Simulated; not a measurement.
All-electron atom: the selenium ion Se3+ in [Ar] 3d10 4s2 4p0.5 5p0.5 (fractional occupations, a model configuration). All-electron calculation, scalar-relativistic Kohn-Sham, PBE, spin-unpolarised, spherical densities, finite nucleus; Fermi nuclear charge, rms radius 4.14 fm. Program: a radial shooting solver on a logarithmic mesh with Libxc functionals.

Unscreened Slater integrals over Kohn-Sham orbitals (hartree). Empty in this configuration: 4d.

integral,value
"F0(5p,5p)",0.21476
"F2(5p,5p)",0.11582
"F0(5p,4p)",0.26785
"F2(5p,4p)",0.079585
"G0(5p,4p)",0.018796
"G2(5p,4p)",0.025345
"F0(5p,4s)",0.27330
"G1(5p,4s)",0.029913
"F0(5p,3d)",0.29720
"F2(5p,3d)",0.032775
"G1(5p,3d)",0.010381
"G3(5p,3d)",0.010038
"F0(5p,4d)",0.25077
"F2(5p,4d)",0.10116
"G1(5p,4d)",0.053351
"G3(5p,4d)",0.044817
"F0(4p,4p)",0.48634
"F2(4p,4p)",0.25876
"F0(4p,4s)",0.51685
"G1(4p,4s)",0.34847
"F0(4p,3d)",0.62594
"F2(4p,3d)",0.14027
"G1(4p,3d)",0.049990
"G3(4p,3d)",0.045767
"F0(4p,4d)",0.39466
"F2(4p,4d)",0.18872
"G1(4p,4d)",0.22362
"G3(4p,4d)",0.13708
"F0(4s,4s)",0.55538
"F0(4s,3d)",0.70233
"G2(4s,3d)",0.066660
"F0(4s,4d)",0.40883
"G2(4s,4d)",0.14643
"F0(3d,3d)",1.4697
"F2(3d,3d)",0.69865
"F4(3d,3d)",0.43846
"F0(3d,4d)",0.46056
"F2(3d,4d)",0.073429
"F4(3d,4d)",0.031026
"G0(3d,4d)",0.027875
"G2(3d,4d)",0.028558
"G4(3d,4d)",0.020778
"F0(4d,4d)",0.34381
"F2(4d,4d)",0.17862
"F4(4d,4d)",0.11815

Derived for the open shells (J is the average intra-shell exchange parameter used in DFT+U). 4p: J = F2/5 = 0.05175 hartree. 5p: J = F2/5 = 0.02316 hartree.

The calculation behind this took 0.09 s (wall time) on one thread (processor not recorded).
